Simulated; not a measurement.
## Nudged elastic band run: CH$_{5}$ClFGa

The input (input.yaml):

```yaml
crystal:
  periodic: [false, false, false]
  atoms:
    - { symbol: Ga, position_ang: [0.028968, -0.025704, -0.053004] }
    - { symbol: Cl, position_ang: [-0.170501, 0.172968, 2.220187] }
    - { symbol: H, position_ang: [1.514521, 0.22288, -0.489437] }
    - { symbol: C, position_ang: [-1.723102, 0.014834, -0.930975] }
    - { symbol: H, position_ang: [-2.360198, -0.800524, -0.535791] }
    - { symbol: H, position_ang: [-2.217793, 0.982057, -0.710866] }
    - { symbol: H, position_ang: [-1.630817, -0.097026, -2.028706] }
    - { symbol: F, position_ang: [0.173167, -2.112189, 0.671601] }
    - { symbol: H, position_ang: [0.070057, -1.668795, 1.545993] }
basis:
  gaussian: { orbitals: def2-SVP }
hamiltonian:
  xc: pbe
  dispersion: d4
neb:
  order_check: false
  images: 8
  f_tol: 0.05
  max_iterations: 60
  climbing: false
  final_atoms:
    - { symbol: Ga, position_ang: [0.00946993, 0.00218619, -0.01279438] }
    - { symbol: Cl, position_ang: [-0.21507527, 0.04582649, 2.26544789] }
    - { symbol: H, position_ang: [1.47757607, 0.36135836, -0.42818852] }
    - { symbol: C, position_ang: [-1.72893586, 0.02227352, -0.9171842] }
    - { symbol: H, position_ang: [-2.46053494, -0.57988888, -0.34494436] }
    - { symbol: H, position_ang: [-2.10323103, 1.06463703, -0.97444359] }
    - { symbol: H, position_ang: [-1.64816151, -0.37599096, -1.947845] }
    - { symbol: F, position_ang: [0.24198352, -2.11732016, 0.5750582] }
    - { symbol: H, position_ang: [0.1112111, -1.73458058, 1.47389596] }
  initial_path:
    images:
      - { positions_ang: [[0.028968, -0.025704, -0.053004], [-0.170501, 0.172968, 2.220187], [1.514521, 0.22288, -0.489437], [-1.723102, 0.014834, -0.930975], [-2.360198, -0.800524, -0.535791], [-2.217793, 0.982057, -0.710866], [-1.630817, -0.097026, -2.028706], [0.173167, -2.112189, 0.671601], [0.070057, -1.668795, 1.545993]] }
      - { positions_ang: [[0.02243849, -0.01991013, -0.0402826], [-0.1333664, 0.1292474, 2.30328501], [1.48020232, 0.1753633, -0.55381671], [-1.72107345, 0.01328652, -0.94358132], [-2.34090727, -0.82824961, -0.58735657], [-2.24035444, 0.96028357, -0.70285546], [-1.60420673, -0.06012365, -2.03949308], [0.15343855, -2.0653564, 0.65952053], [0.06813093, -1.61604, 1.59358221]] }
      - { positions_ang: [[0.01590897, -0.01411627, -0.02756121], [-0.09623179, 0.08552681, 2.38638302], [1.44588364, 0.1278466, -0.61819642], [-1.7190449, 0.01173904, -0.95618764], [-2.32161653, -0.85597522, -0.63892215], [-2.26291589, 0.93851014, -0.69484491], [-1.57759646, -0.02322129, -2.05028016], [0.13371011, -2.01852381, 0.64744006], [0.06620486, -1.563285, 1.64117141]] }
      - { positions_ang: [[0.00937946, -0.0083224, -0.01483981], [-0.05909719, 0.04180621, 2.46948102], [1.41156495, 0.0803299, -0.68257613], [-1.71701636, 0.01019156, -0.96879396], [-2.3023258, -0.88370083, -0.69048772], [-2.28547733, 0.91673672, -0.68683437], [-1.5509862, 0.01368106, -2.06106724], [0.11398166, -1.97169121, 0.63535959], [0.06427879, -1.51053, 1.68876062]] }
      - { positions_ang: [[0.00284995, -0.00252854, -0.00211842], [-0.02196258, -0.00191439, 2.55257903], [1.37724627, 0.0328132, -0.74695584], [-1.71498781, 0.00864407, -0.98140028], [-2.28303507, -0.91142644, -0.7420533], [-2.30803877, 0.89496329, -0.67882383], [-1.52437593, 0.05058341, -2.07185432], [0.09425322, -1.92485862, 0.62327912], [0.06235273, -1.457775, 1.73634982]] }
      - { positions_ang: [[0.00068349, 0.00057037, 0.00234932], [-0.02691528, -0.01604122, 2.55760802], [1.37314128, 0.04819969, -0.74015045], [-1.71563602, 0.00947069, -0.97986797], [-2.29418362, -0.88691143, -0.72084812], [-2.29530966, 0.90413885, -0.70811023], [-1.5263031, 0.0195873, -2.06286976], [0.1018995, -1.92542875, 0.61255214], [0.0669254, -1.46508451, 1.72833904]] }
      - { positions_ang: [[0.0028801, 0.00097433, -0.00143661], [-0.07395528, -0.00057429, 2.48456799], [1.39924998, 0.12648936, -0.66215997], [-1.71896098, 0.0126714, -0.96419703], [-2.33577145, -0.81015579, -0.62687218], [-2.24729001, 0.94426339, -0.77469357], [-1.5567677, -0.07930726, -2.03411357], [0.1369205, -1.9734016, 0.60317866], [0.07799683, -1.53245853, 1.66472827]] }
      - { positions_ang: [[0.00507671, 0.00137828, -0.00522253], [-0.12099527, 0.01489263, 2.41152796], [1.42535868, 0.20477903, -0.58416948], [-1.72228594, 0.0158721, -0.94852609], [-2.37735928, -0.73340015, -0.53289624], [-2.19927035, 0.98438794, -0.84127691], [-1.58723231, -0.17820183, -2.00535738], [0.17194151, -2.02137445, 0.59380517], [0.08906825, -1.59983254, 1.6011175]] }
      - { positions_ang: [[0.00727332, 0.00178224, -0.00900845], [-0.16803527, 0.03035956, 2.33848792], [1.45146737, 0.28306869, -0.506179], [-1.7256109, 0.01907281, -0.93285514], [-2.41894711, -0.65664452, -0.4389203], [-2.15125069, 1.02451248, -0.90786025], [-1.61769691, -0.2770964, -1.97660119], [0.20696252, -2.06934731, 0.58443168], [0.10013968, -1.66720656, 1.53750673]] }
      - { positions_ang: [[0.00946993, 0.00218619, -0.01279438], [-0.21507527, 0.04582649, 2.26544789], [1.47757607, 0.36135836, -0.42818852], [-1.72893586, 0.02227352, -0.9171842], [-2.46053494, -0.57988888, -0.34494436], [-2.10323103, 1.06463703, -0.97444359], [-1.64816151, -0.37599096, -1.947845], [0.24198352, -2.11732016, 0.5750582], [0.1112111, -1.73458058, 1.47389596]] }
```

Run as:

```bash
$ dft run input.yaml --threads 2 --pin off --max-ram 3072MiB --backend cpu --events-out ev --progress --plain --runs-dir out
```

Output, in part (warnings, iteration lines, the closing report on the highest movable image, with atoms numbered from 0):

```
NEB end point (image 0): max|allowed force component| = 2.751e-2 eV/Å (the criterion of neb.relax_end_points is 1.000e-2)
NEB end point (image 9): max|allowed force component| = 1.112e-2 eV/Å (the criterion of neb.relax_end_points is 1.000e-2)
NEB iter   1: max|band force component| = 1.727e0 eV/Å  barrier→ = 0.5755 eV  barrier← = 0.5777 eV  Δτ_max = 0.1965 Å  (269 SCF iters)
NEB iter   2: max|band force component| = 1.382e0 eV/Å  barrier→ = 0.3784 eV  barrier← = 0.3805 eV  Δτ_max = 0.2000 Å  (223 SCF iters)
NEB iter   3: max|band force component| = 4.663e-1 eV/Å  barrier→ = 0.1419 eV  barrier← = 0.1440 eV  Δτ_max = 0.2000 Å  (219 SCF iters)
NEB iter   4: max|band force component| = 1.455e0 eV/Å  barrier→ = 0.1041 eV  barrier← = 0.1063 eV  Δτ_max = 0.0995 Å  (223 SCF iters)
NEB iter   5: max|band force component| = 2.958e-1 eV/Å  barrier→ = 0.0609 eV  barrier← = 0.0630 eV  Δτ_max = 0.1502 Å  (222 SCF iters)
NEB iter   6: max|band force component| = 8.831e-1 eV/Å  barrier→ = 0.0218 eV  barrier← = 0.0239 eV  Δτ_max = 0.0754 Å  (221 SCF iters)
NEB iter   7: max|band force component| = 1.989e-1 eV/Å  barrier→ = 0.0036 eV  barrier← = 0.0057 eV  Δτ_max = 0.1241 Å  (218 SCF iters)
NEB iter   8: max|band force component| = 2.118e-1 eV/Å  barrier→ = 0.0021 eV  barrier← = 0.0043 eV  Δτ_max = 0.0458 Å  (212 SCF iters)
NEB iter   9: max|band force component| = 4.174e-2 eV/Å  barrier→ = 0.0000 eV  barrier← = 0.0021 eV  Δτ_max = 0.0000 Å  (448 SCF iters)
Total energy: -68707.20675788 eV, -2524.9432769346 hartree
Atom 0 at     0.028968    -0.025704    -0.053004 Å, force     0.010648    -0.026569     0.027513 eV/Å
Atom 1 at    -0.170501     0.172968     2.220187 Å, force    -0.003432     0.002362     0.002233 eV/Å
Atom 2 at     1.514521     0.222880    -0.489437 Å, force    -0.013693     0.008037    -0.009188 eV/Å
Atom 3 at    -1.723102     0.014834    -0.930975 Å, force     0.003615     0.003071    -0.021147 eV/Å
Atom 4 at    -2.360198    -0.800524    -0.535791 Å, force     0.009364     0.011580     0.015355 eV/Å
Atom 5 at    -2.217793     0.982057    -0.710866 Å, force    -0.006780    -0.002009    -0.000539 eV/Å
Atom 6 at    -1.630817    -0.097026    -2.028706 Å, force    -0.001323     0.002488    -0.006135 eV/Å
Atom 7 at     0.173167    -2.112189     0.671601 Å, force     0.002900    -0.006738     0.002401 eV/Å
Atom 8 at     0.070057    -1.668795     1.545993 Å, force    -0.001300     0.007777    -0.010494 eV/Å
Dipole moment:    -0.134556    -0.047050    -0.283396 e Å
```

The forces met the threshold. The highest image is an end point: on this band no image between the ends rises above it.

Final band:

| image | path coordinate (Å) | energy (eV) |
| --- | --- | --- |
| 0 | 0.00 | 0.000 |
| 1 | 0.07 | -0.001 |
| 2 | 0.14 | -0.001 |
| 3 | 0.21 | -0.001 |
| 4 | 0.28 | -0.001 |
| 5 | 0.35 | -0.001 |
| 6 | 0.42 | -0.002 |
| 7 | 0.49 | -0.002 |
| 8 | 0.56 | -0.002 |
| 9 | 0.63 | -0.002 |

The run took 2.3 min on 2 threads of Arm Neoverse V1 (shared host), peak memory 0.16 GiB.
